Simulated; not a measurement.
A set of 12 reactions (group exchange), with CCSD(T)/CBS values in kJ/mol:

| reaction | ΔE |
| --- | --- |
| `O[SiH2][GaH][OH]` + SiH₄ → `O[SiH2][GaH][SiH3]` + H₂O | 58.4 |
| `N#C[CH2][AlH2]` + `C[CH2][GeH3]` → `C[CH]([GeH3])C#N` + `[CH3][AlH2]` | 1.5 |
| `C=N[CH](F)[GeH3]` + `COB(F)Cl` → `F[B](Cl)[GeH3]` + `C=NC(F)OC` | 140.0 |
| `[Cl][AlH][GeH3]` + CH₄ → `[CH3][AlH][GeH3]` + HCl | 175.7 |
| `[GeH3][CH]1O[SiH2]O1` + `CC(F)Cl` → `C[C](F)(Cl)[GeH3]` + `C1O[SiH2]O1` | 0.1 |
| `[SiH3][O][Zn][Cl]` + `[CH3][Al]([F])[F]` → `[F][Al]([F])[Zn][O][SiH3]` + `CCl` | 149.0 |
| `CCOCF` + `C/C=[CH]/[AlH2]` → `CC/C=[CH]/[AlH2]` + `COCF` | 13.4 |
| `O[SiH](O)S[SiH](O)O` + `C=[CH][GeH3]` → `O[SiH](O)/C=[CH]\[GeH3]` + `O[SiH](O)S` | 83.6 |
| `C=C(F)BO` + SiH₄ → `C=C(F)B[SiH3]` + H₂O | 160.0 |
| `C=CC(=C)[TeH]` + `OC=S` → `OC(=S)[TeH]` + `C=CC=C` | -2.9 |
| `[SiH3]C1CCC1` + `C=C(F)NC` → `C=C([SiH3])NC` + `FC1CCC1` | -2.5 |
| `C[Se][GeH2][OH]` + `OCO[SiH3]` → `CC(O)O[SiH3]` + `[OH][GeH2][SeH]` | -28.7 |

Computed with an electronic-structure code on PBE0-D4/def2-TZVP structures; ΔE is electronic, products minus reactants. CCSD(T)/CBS is the MP2 limit (def2-TZVPP, def2-QZVPP) plus CCSD(T) − MP2 in def2-TZVPP, frozen cores. This one scheme is used for every species. Double bonds are as drawn, so ΔE can hold a change between cis and trans. DFT in def2-TZVPP. B3LYP here is the variant with VWN-RPA as its local correlation; programs differ in this. Elements past krypton have def2 core potentials. For Ga, Ge, Se, Te outer-core shells are correlated without core-valence functions, which leaves a few kJ/mol of doubt a bond. Scalar relativity is left out up to krypton. One conformer a species, not always the lowest.

Question: Give the mean, mean absolute and largest difference (level minus CCSD(T)/CBS, kJ/mol) for: PBE-D4, PBE0-D4, B3LYP-D4, ωB97M-V, B2PLYP, PBE, r2SCAN, SCS-MP2/def2-TZVPP, CCSD(T)/def2-TZVPP, HF/def2-QZVPP, MP2/def2-QZVPP, SCS-MP2/def2-QZVPP, HF/CBS(def2), CCSD/CBS(def2). (Estimate.)

Answer: The calculation gave: 
| level | mean | mean absolute | largest |
| --- | --- | --- | --- |
| PBE-D4 | -3.6 | 6.4 | -24.2 |
| PBE0-D4 | -2.0 | 4.6 | -13.0 |
| B3LYP-D4 | 0.4 | 4.0 | -13.7 |
| ωB97M-V | 1.0 | 3.0 | 9.9 |
| B2PLYP | 2.0 | 4.5 | 11.4 |
| PBE | -3.4 | 6.6 | -25.2 |
| r2SCAN | 0.8 | 4.6 | -13.4 |
| SCS-MP2/def2-TZVPP | 2.9 | 4.0 | 14.5 |
| CCSD(T)/def2-TZVPP | 0.3 | 2.4 | 4.9 |
| HF/def2-QZVPP | 5.0 | 6.5 | 19.1 |
| MP2/def2-QZVPP | 3.3 | 3.9 | 8.5 |
| SCS-MP2/def2-QZVPP | 3.0 | 3.5 | 12.1 |
| HF/CBS(def2) | 5.0 | 6.6 | 19.2 |
| CCSD/CBS(def2) | 0.5 | 1.0 | 2.5 |

The largest T1 diagnostic in the set is 0.018, for `OC=S` (customary mark 0.02).

CCSD(T)/CBS is a level of theory with its own doubt, and the functionals carry their triple-zeta basis error, so these figures describe this set and don't rank the functionals.

Wall times of runs on species here (2 to 15 atoms): PBE-D4/def2-TZVPP single point (46 runs), 0.25 to 5.5 s each on 2 to 4 threads, plus one NVIDIA H100 GPU for 3 of the runs; B97M-V/def2-TZVPP single point (33 runs), 0.55 to 15 s each on 2 to 4 threads, plus one NVIDIA H100 GPU for one of the runs; MP2/def2-QZVPP single point (35 runs), 4.3 to 46 s each on 2 to 4 threads, plus one NVIDIA H100 GPU for 3 of the runs; PBE0-D4/def2-TZVP vibrational analysis (33 runs), 0.8 s to 5.5 min each on 2 to 4 threads, plus one NVIDIA H100 GPU for 2 of the runs. They ran on various AMD EPYC, Arm Neoverse and Intel Xeon processors (where recorded). Some hosts and some GPUs were shared with other jobs. The program was a development build.
